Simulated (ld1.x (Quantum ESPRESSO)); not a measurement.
## Transferability test, TM semilocal potential for chromium

```
Element                 : Cr
Generator               : ld1.x (Quantum ESPRESSO) 7.5
Type                    : norm-conserving Troullier–Martins (semilocal form)
Functional              : BLYP
Relativity              : scalar-relativistic
Frozen core             : [Ne] 3s2
Valence charge          : 12
Reference configuration : 3p6 3d5 4s0 4p1
Partial waves           : 3p (bound): rc 1.20 bohr; 3d (bound): rc 1.45 bohr; 4s (bound, empty): rc 2.20 bohr
Local potential         : the s channel
Core correction         : none
```

Occupied shells without a wave of their own: 4p. They enter only through the test configuration that unscreens the potential.

Energies are relative to the spin-unpolarised reference configuration 3p6 3d5 4s0 4p1; without spin polarisation the order of configurations can differ from experiment.

```csv
valence configuration,charge,ΔE all-electron (eV),error AE − PS (meV)
3p6 3d5 4s1 4p0,0,-3.163,-12
3p6 3d5 4s0 4p0,+1,3.808,-15
3p6 3d4 4s0 4p0,+2,19.896,-40
3p6 3d5.5 4s0.5 4p0,0,-2.418,-3.0
3p6 3d4 4s1 4p1,0,0.336,-44
3p6 3d3 4s0 4p0,+3,50.645,-95
3p5 3d5 4s1 4p0,+1,48.198,-167
```

Levels in the configuration 3p6 3d5 4s1 4p0:

| level | all-electron (eV) | pseudo (eV) |
| --- | --- | --- |
| 3p | -45.281 | -45.346 |
| 3d | -2.846 | -2.877 |
| 4s | -3.975 | -3.972 |

ld1.x printed “convergence not achieved” for 4 of the counted tests; their residual had stalled under 1e-8, short of the target of 1e-14.

Time and hardware: the run behind this took 2.7 s of wall time on one thread (processor not recorded).
